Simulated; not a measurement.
nido-2-CB5H9 (Me for H, site b on B) (C₂H₁₁B₅): single points at one geometry.

```yaml
crystal:
  periodic: [false, false, false]
  atoms:
    - {symbol: B, position_ang: [-1.302990, -0.444265, 0.629240]}
    - {symbol: B, position_ang: [0.886484, -0.081119, -1.088069]}
    - {symbol: B, position_ang: [-0.099459, 0.794553, 0.188841]}
    - {symbol: B, position_ang: [0.434415, -0.873928, 0.413727]}
    - {symbol: B, position_ang: [0.133559, -1.690039, -1.167752]}
    - {symbol: C, position_ang: [-0.974341, -1.724052, -0.127976]}
    - {symbol: C, position_ang: [0.276183, 2.120898, 0.971477]}
    - {symbol: H, position_ang: [-1.273845, -2.692522, 0.302926]}
    - {symbol: H, position_ang: [-1.975954, -0.279292, 1.620427]}
    - {symbol: H, position_ang: [1.975279, 0.231830, -1.504096]}
    - {symbol: H, position_ang: [1.377219, 2.219840, 1.055870]}
    - {symbol: H, position_ang: [-0.133009, 2.091176, 2.000522]}
    - {symbol: H, position_ang: [-0.101927, 3.042344, 0.484186]}
    - {symbol: H, position_ang: [1.218465, -1.210364, 1.268918]}
    - {symbol: H, position_ang: [0.699045, -2.593398, -1.737677]}
    - {symbol: H, position_ang: [-1.401601, 0.674454, -0.139552]}
    - {symbol: H, position_ang: [0.146437, 1.026419, -1.142183]}
    - {symbol: H, position_ang: [0.116040, -0.612533, -2.028840]}
basis:
  gaussian: {orbitals: def2-SVP, initial_orbitals: start.molden}
hamiltonian: {xc: pbe, dispersion: d4}
scf: {omitted_lower_state_checks: [starts]}
output: {orbitals: {seedname: orbitals}}
```

The file start.molden holds the orbitals of an earlier run on this structure, at another level or in another basis.

```sh
$ dft run in.yaml --threads 4 --pin off --events-out ev --progress --plain --max-ram 8704MiB
```

Output, abridged:

```
Functional definition: PBE
1724 factors; their error is unknown
mean field evaluation 1: about -5622.4473 eV, gradient 6.9e0 eV
mean field evaluation 2: about -5622.5942 eV, gradient 1.1e-1 eV
mean field evaluation 4: about -5622.5355 eV, gradient 2.0e-4 eV
mean field -5622.53547287 eV, -206.6243675367 hartree, gradient 1.7e-5 eV, S^2 0.000000; 0 other end points of the search recorded, 0 dependent functions left out
reference -5622.53551549 eV, -206.6243691028 hartree; 24, 24 occupied and 129, 129 virtual orbitals, 1724 factors
Total energy: -5622.98481226 eV, -206.6408804547 hartree
Checks for a lower state left out: starts
```

Hardware: 4 threads of Arm Neoverse V1 on a shared host. Wall time 1.7 s.

First input, but with `gaussian: {orbitals: def2-TZVP, initial_orbitals: start.molden}`, `hamiltonian: {xc: {name: wB97X-V}}` (abridged; 13 s):

```
Functional definition: wB97X-V
mean field -5636.13243604 eV, -207.1240467167 hartree, gradient 1.4e-5 eV, S^2 0.000000
Total energy: -5636.13243321 eV, -207.1240466128 hartree
Checks for a lower state left out: starts
```

The first input with `gaussian: {orbitals: def2-TZVP, initial_orbitals: start.molden}`, `output: {forces: true, orbitals: {seedname: orbitals}}` (abridged; 4.4 s):

```
Functional definition: PBE
mean field -5628.38333725 eV, -206.8392725888 hartree, gradient 1.8e-5 eV, S^2 0.000000
Total energy: -5628.83269108 eV, -206.8557860374 hartree
Atom 0 force    -0.038622     0.026867     0.102648 eV/Å
Atom 1 force     0.042959     0.039333    -0.103138 eV/Å
Atom 2 force    -0.071965    -0.075635    -0.085086 eV/Å
Atom 3 force     0.135753     0.025505     0.083058 eV/Å
Atom 4 force     0.068247    -0.082426    -0.033806 eV/Å
Atom 5 force    -0.001627    -0.068746     0.034948 eV/Å
Atom 6 force     0.033867     0.113861     0.078152 eV/Å
Atom 7 force     0.094580     0.269853    -0.110910 eV/Å
Atom 8 force     0.199179    -0.039120    -0.277119 eV/Å
Atom 9 force    -0.311510    -0.095489     0.121373 eV/Å
Atom 10 force    -0.274340    -0.014551    -0.018160 eV/Å
Atom 11 force     0.106031     0.017189    -0.256591 eV/Å
Atom 12 force     0.099290    -0.232674     0.129492 eV/Å
Atom 13 force    -0.218195     0.108458    -0.246267 eV/Å
Atom 14 force    -0.150920     0.267441     0.165351 eV/Å
Atom 15 force     0.127104    -0.090832     0.119097 eV/Å
Atom 16 force     0.062782    -0.116599     0.125326 eV/Å
Atom 17 force     0.097385    -0.052437     0.171632 eV/Å
Dipole moment:    -0.080769     0.317343    -0.144876 e Å
Checks for a lower state left out: starts
```

First input, but with `hamiltonian: {xc: pbe0, dispersion: d4}` (abridged; 2.2 s):

```
Functional definition: PBE0
mean field -5624.23261474 eV, -206.6867363500 hartree, gradient 8.1e-6 eV, S^2 0.000000
Total energy: -5624.61158434 eV, -206.7006632258 hartree
Checks for a lower state left out: starts
```

As the first input, with `correlation: {method: ccsd_t}` and without the key `hamiltonian` (abridged; 30 s):

```
Functional definition: HF
mean field -5588.67714749 eV, -205.3800970288 hartree, gradient 9.3e-6 eV, S^2 0.000000
7 core orbitals not correlated: weight in the atoms' cores, before any rotation towards them, 1.000 or more for the frozen orbitals, at most 0.000 for the correlated occupied ones
second order -21.43353037 eV of doubles, -0.00000000 eV of singles
cycle   1  -22.57279394 eV  change    -1.1e0 eV  update   1.1e-1
cycle   2  -23.20830732 eV  change   -6.4e-1 eV  update   2.9e-2
cycle   3  -23.30455343 eV  change   -9.6e-2 eV  update   1.2e-2
cycle   4  -23.30173956 eV  change    2.8e-3 eV  update   3.1e-3
cycle   5  -23.30177273 eV  change   -3.3e-5 eV  update   1.4e-3
cycle   6  -23.30153367 eV  change    2.4e-4 eV  update   4.1e-4
cycle   7  -23.30137878 eV  change    1.5e-4 eV  update   1.4e-4
cycle   8  -23.30140574 eV  change   -2.7e-5 eV  update   4.8e-5
cycle   9  -23.30140063 eV  change    5.1e-6 eV  update   1.4e-5
perturbative correction -0.95517354 eV, -0.0351019803 hartree
Total energy: -5612.93372167 eV, -206.2715096881 hartree
Checks for a lower state left out: starts
```

As the first input, with `gaussian: {orbitals: def2-TZVP, initial_orbitals: start.molden}`, `hamiltonian: {xc: {name: B3LYP}, dispersion: d4}` (abridged; 4.7 s):

```
Functional definition: B3LYP
mean field -5637.78215044 eV, -207.1846726027 hartree, gradient 1.9e-5 eV, S^2 0.000000
Total energy: -5638.50486423 eV, -207.2112318446 hartree
Checks for a lower state left out: starts
```

First input, but with `gaussian: {orbitals: def2-TZVP, initial_orbitals: start.molden}`, `hamiltonian: {xc: r2scan, dispersion: d4}` (abridged; 6.5 s):

```
Functional definition: r2SCAN
mean field -5633.76346691 eV, -207.0369887069 hartree, gradient 2.1e-5 eV, S^2 0.000000
Total energy: -5633.87611655 eV, -207.0411285050 hartree
Checks for a lower state left out: starts
```

Geometry: PBE-D4/def2-SVP.

B3LYP takes the VWN-RPA correlation. Correlated methods freeze 7 core orbitals.
